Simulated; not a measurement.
Reactions of `O=C[NH][GeH2][OH]`.

Calculated with an electronic-structure code (gas phase, PBE0-D4/def2-TZVP geometries, no zero-point term in ΔE). CCSD(T)/CBS adds triple-zeta CCSD(T) − MP2 to the extrapolated MP2 energy (def2 sets, frozen cores). This one scheme is used for every species. DFT in def2-TZVPP. For Ge, Se outer-core shells are correlated without core-valence functions, which leaves a few kJ/mol of doubt a bond. Scalar relativity is left out up to krypton. One conformer a species, not always the lowest.

| reaction | CCSD(T)/CBS(def2) (kcal/mol) |
| --- | --- |
| `O=C[NH][GeH2][OH]` + `SS` → `[OH][GeH2][S]S` + `NC=O` | -7.9 |
| `O=C[NH][GeH2][OH]` + `NC[SiH2]O` → `N[CH2][GeH2][OH]` + `O=CN[SiH2]O` | -9.8 |
| `O=C[NH][GeH2][OH]` + `NB[SeH]` → `[OH][GeH2][SeH]` + `NBNC=O` | -14.1 |
| `O=C[NH][GeH2][OH]` + `CC(C)(C)O` → `CC(C)(C)OC=O` + `[NH2][GeH2][OH]` | ? |
| `O=C[NH][GeH2][OH]` + `NCF` → `[OH][GeH2][NH]CF` + `NC=O` | 0.6 |
| `O=C[NH][GeH2][OH]` + `O[SiH2]N[SiH](O)Cl` → `[OH][GeH2][NH][SiH](O)Cl` + `O=CN[SiH2]O` | -4.2 |
| `O=C[NH][GeH2][OH]` + H₂ → `O=C[NH][GeH3]` + H₂O | ? |
| `O=C[NH][GeH2][OH]` + NH₃ → `[NH2][GeH2][OH]` + `NC=O` | 3.7 |
| `O=C[NH][GeH2][OH]` + `N[SiH](O)Cl` → `[OH][GeH2][NH][SiH](O)Cl` + `NC=O` | -3.2 |
| `O=C[NH][GeH2][OH]` → `[NH2][Ge]1([OH])[CH2][O]1` | ? |

Q: Fill in the missing values. (An estimate is asked.)

A: Computed: `O=C[NH][GeH2][OH]` + `CC(C)(C)O` → `CC(C)(C)OC=O` + `[NH2][GeH2][OH]`: +2.9 kcal/mol; `O=C[NH][GeH2][OH]` + H₂ → `O=C[NH][GeH3]` + H₂O: +1.6 kcal/mol; `O=C[NH][GeH2][OH]` → `[NH2][Ge]1([OH])[CH2][O]1`: +21.9 kcal/mol.

Largest T1 diagnostic: 0.016, for `NC=O`.

Wall-clock times of runs on species here (2 to 17 atoms): PBE0-D4/def2-TZVPP single point (23 runs), 0.05 to 6 s each on 2 to 4 threads, plus one NVIDIA H100 GPU for 3 of the runs; PBE0-D4/def2-TZVP vibrational analysis (18 runs), 0.15 s to 4.6 min each on 2 to 4 threads. They ran on various AMD EPYC, Arm Neoverse and Intel Xeon processors (where recorded). Some hosts and some GPUs were shared with other jobs. The program was a development build.
